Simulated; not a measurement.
Species: the gallium ion Ga+. Configuration: [Ar] 3d10 4s1 4p1 (not the ground configuration). Method: scalar-relativistic Kohn-Sham, PBE, spin-polarised, spherical densities, finite nucleus; open shells are filled with parallel spins first; Fermi nuclear charge, rms radius 3.9973 fm; computed with a radial shooting solver on a logarithmic mesh with Libxc functionals.

Normalised radial functions P(r) = r R(r), r in bohr:

r	3p up
0.004239	0.0063
0.005564	0.0105
0.007361	0.0175
0.009662	0.0286
0.01268	0.0464
0.01678	0.0753
0.02203	0.1185
0.02891	0.1819
0.03825	0.2733
0.05021	0.3880
0.06591	0.5189
0.0872	0.6411
0.1145	0.6944
0.1502	0.6110
0.1988	0.3175
0.2609	-0.1674
0.3425	-0.7345
0.4532	-1.1854
0.5948	-1.3039
0.7807	-1.0898
1.025	-0.7041
1.356	-0.3378
1.78	-0.1202
2.336	-0.0290
3.091	-0.0039
4.057	-0.0003
5.325	0.0000
7.046	0.0000
9.249	0.0000

3p up: eigenvalue -108.89 eV, 1 radial node at r = 0.240 bohr, <r> = 0.680 bohr, 90 % of the charge inside 1.05 bohr.

The calculation behind this took 0.22 s of wall time on one thread (processor not recorded).
